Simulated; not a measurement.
The californium ion Cf2+ inside a hard spherical wall (all orbitals vanish at R), configuration held at [Rn] 5f10 and not refilled when levels cross. Calculated with a radial shooting solver on a logarithmic mesh with Libxc functionals: scalar-relativistic Kohn-Sham, PBE, spin-unpolarised, spherical densities, finite nucleus; Fermi nuclear charge, rms radius 5.84 fm (estimated from 0.836 A^(1/3) + 0.57 fm). Eigenvalues in eV, with the zero of energy where the potential of the charges vanishes at infinity; a dash marks a level that is unbound or too diffuse for the functional's potential to be trusted. A positive occupied level is held by the wall or, in an anion where self-interaction has pushed it up, behind a barrier. The pressure on the wall is -dE/dV.

R (bohr)  E (hartree)  kinetic (hartree)    e(5d)    e(6s)    e(6p)    e(5f)  e(7s, empty)  e(6d, empty)  pressure (GPa)
free      -32912.2580          39783.353  -140.72  -70.455  -38.457  -18.345       -15.348       -13.114               0
12        -32912.2580          39783.353  -140.72  -70.455  -38.457  -18.345       -15.348       -13.114        < 0.0001
10        -32912.2580          39783.353  -140.72  -70.455  -38.457  -18.345       -15.347       -13.113        < 0.0001
8         -32912.2580          39783.353  -140.72  -70.454  -38.456  -18.343       -15.322       -13.100        0.000994
5         -32912.2508          39783.420  -140.43  -70.222  -38.253  -18.084       -13.348       -12.201            1.51
4         -32912.1856          39783.944  -139.13  -69.178  -37.261  -16.887        -7.559        -9.538            25.1
3         -32911.4259          39788.810  -131.90  -63.497  -30.898  -10.186        17.968         2.524             544
2.5       -32909.2445          39800.463  -120.17  -53.658  -18.418    1.045        59.291        22.653            2970
2         -32900.3979          39840.931  -93.017  -25.291   19.447   29.108        166.57        77.769           19900

Run times: 9 timed runs behind this needed 0.14 to 0.18 s of wall time each (median 0.17 s), on one thread (processor not recorded).
